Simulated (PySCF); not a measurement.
Spectra and structures to be paired. Level of theory: PySCF 2.14.0, density-fitted response routines, TDDFT PBE0/def2-SVPD, vertical, gas phase, core orbitals frozen in the response. Geometries: GFN2-xTB; one conformer of each isolated species. Triplets are in the Tamm–Dancoff approximation.

A. `CCC(C)(C)SC`
B. `C=N[Si@H](C)OCC`
C. `FC1=C(Cl)C[SiH2]C1`
D. `C=N[SiH2]OC(C)C`
E. `C(/C)(=N/C=O)CC(F)F`

Lowest singlet levels (six at most, fewer where fewer were computed) with oscillator strengths:

1. 268 nm (f 0.002); 239 nm (f 0.005); 219 nm (f 0.007); 177 nm (f 0.153); 174 nm (f 0.044); 168 nm (f 0.211); T1 4.16 eV
2. 207 nm (f 0.000); 203 nm (f 0.001); 197 nm (f 0.001); 184 nm (f 0.252); 172 nm (f 0.000); 169 nm (f 0.010); T1 4.28 eV
3. 310 nm (f 0.000); 203 nm (f 0.002); 193 nm (f 0.006); 189 nm (f 0.076); 181 nm (f 0.023); 169 nm (f 0.004); T1 3.36 eV
4. 228 nm (f 0.002); 210 nm (f 0.023); 198 nm (f 0.004); 189 nm (f 0.007); 189 nm (f 0.014); 173 nm (f 0.009); T1 5.02 eV
5. 315 nm (f 0.001); 203 nm (f 0.004); 195 nm (f 0.005); 189 nm (f 0.062); 178 nm (f 0.028); 173 nm (f 0.034); T1 3.30 eV

Question: Match each spectrum to its molecule.

Answer: 1 = E, 2 = C, 3 = D, 4 = A, 5 = B.
- A: S1 at 5.43 eV, HOMO→LUMO (69%), HOMO→LUMO+1 (21%); Löwdin shares by element: HOMO sulfur 69%, carbon 16% or more (atoms not listed hold the other 15%); LUMO carbon 24% or more, sulfur 23% (atoms not listed hold the other 53%); HOMO -6.20 and LUMO 0.53 eV.
- B: S1 at 3.93 eV, HOMO→LUMO (99%); Löwdin shares by element: HOMO nitrogen 54%, carbon 22% or more, silicon 7% (atoms not listed hold the other 17%); LUMO carbon 41% or more, nitrogen 34%, hydrogen 13% or more; HOMO -6.87 and LUMO -0.87 eV.
- C: S1 at 5.98 eV, HOMO→LUMO (71%), HOMO→LUMO+3 (22%); Löwdin shares by element: HOMO carbon 52% or more, chlorine 21%, fluorine 9% (atoms not listed hold the other 18%); LUMO silicon 33%, hydrogen 21% or more, chlorine 10% (atoms not listed hold the other 36%); HOMO -7.03 and LUMO 0.12 eV; point group Cs, 2 of its 6 listed states under f = 0.0005.
- D: S1 at 4.00 eV, HOMO→LUMO (99%); Löwdin shares by element: HOMO nitrogen 55%, carbon 16% or more, silicon 9%, hydrogen 6% or more; LUMO carbon 41% or more, nitrogen 34%, hydrogen 13% or more; HOMO -7.04 and LUMO -0.95 eV.
- E: S1 at 4.63 eV, HOMO→LUMO (90%); Löwdin shares by element: HOMO oxygen 52%, nitrogen 20%, carbon 12% or more, hydrogen 5% or more; LUMO carbon 46% or more, nitrogen 29% (atoms not listed hold the other 25%); HOMO -7.64 and LUMO -1.29 eV.
B and D have S1 within 0.07 eV of each other; their strongest listed levels stand at 6.56 eV (f 0.062) and 6.55 eV (f 0.076).

Without π bonds the low states may be Rydberg-like; a valence basis with one diffuse set may place them up to an eV too high.

Time and hardware: 5 timed runs behind this (TDDFT PBE0/def2-SVPD; inputs of 13 to 21 atoms) needed 27 s to 2 min of wall time each (median 92 s), on one thread of various AMD EPYC and Arm Neoverse processors. The hosts were shared with other jobs.
